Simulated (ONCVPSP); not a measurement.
## Logarithmic derivatives: arsenic, ONCV

```json
{"Element": "arsenic", "Generator": "ONCVPSP 4.0.1", "Type": "optimised norm-conserving Vanderbilt (ONCV)", "Functional": "PBEsol", "Relativity": "scalar-relativistic", "Frozen core": "[Ar] 3d10", "Valence charge": "5", "Reference configuration": "4s2 4p2.5 (charge +0.5)", "Partial waves": "4s: rc 1.65 bohr, ncon 4, nbas 8, qcut 3.9 1/bohr, local; 4p: rc 1.85 bohr, ncon 3, nbas 6, qcut 4.2 1/bohr, 2 projectors, debl 0.3 Ha; d scattering state at 0.28 Ha: rc 1.65 bohr, ncon 4, nbas 8, qcut 5 1/bohr, 2 projectors, debl 3.3 Ha", "Local potential": "the s channel", "Core correction": "Teter function, fcfact 4.5, rcfact 1.75"}
```

In the p channel the program set the typed energies aside and used -0.334, 0.250 Ha.

The phase is arctan(r·R′/R) of the radial function R(r), unwrapped; energies in Ha, scanned from -2 to 5 Ha. A pole is an energy at which the radial function vanishes at the test radius. The pseudo phase is shifted by a multiple of π to meet the all-electron one at the reference energy, and phase errors are pseudo minus all-electron; the curves can meet again beyond the range given. Levels narrower than the energy grid can be missing from the lists of poles.

| channel | radius (bohr) | reference energy (Ha) | poles, all-electron | poles, pseudo | unbroken range about the reference energy with phases within 0.05 rad | phase error 1 Ha above the reference energy (rad) |
| --- | --- | --- | --- | --- | --- | --- |
| s | 1.67 | -0.69 | 1.94 | 1.66 | below 2.3 | -0.007 |
| p | 1.87 | -0.33 | 1.79 | 1.61, 2.33 | below 1.7 | -0.000 |
| d | 1.67 | 0.28 | -1.56, 4.35 | 4.15 | -0.7 to 4.3 | -0.046 |

Note: no bound ghost flagged; GHOST(+) flagged for p at 57.0 eV, d at 132.6 eV.

Phases in the d channel:

| E (Ha) | all-electron | pseudo |
| --- | --- | --- |
| -1.98 | 0.740 | -1.890 |
| -1.62 | -1.448 | -1.923 |
| -1.26 | -1.820 | -1.966 |
| -0.90 | -1.955 | -2.026 |
| -0.54 | -2.078 | -2.114 |
| -0.18 | -2.238 | -2.252 |
| 0.18 | -2.487 | -2.488 |
| 0.54 | -2.896 | -2.903 |
| 0.90 | -3.440 | -3.477 |
| 1.26 | -3.894 | -3.941 |
| 1.62 | -4.172 | -4.210 |
| 1.98 | -4.339 | -4.367 |
| 2.34 | -4.447 | -4.465 |
| 2.70 | -4.522 | -4.533 |
| 3.06 | -4.579 | -4.583 |
| 3.42 | -4.623 | -4.624 |
| 3.78 | -4.661 | -4.662 |
| 4.14 | -4.694 | -4.710 |
| 4.50 | -4.725 | -4.874 |
| 4.86 | -4.755 | -7.669 |

Run time: the ONCVPSP run behind this took 3 s on one thread (processor not recorded).
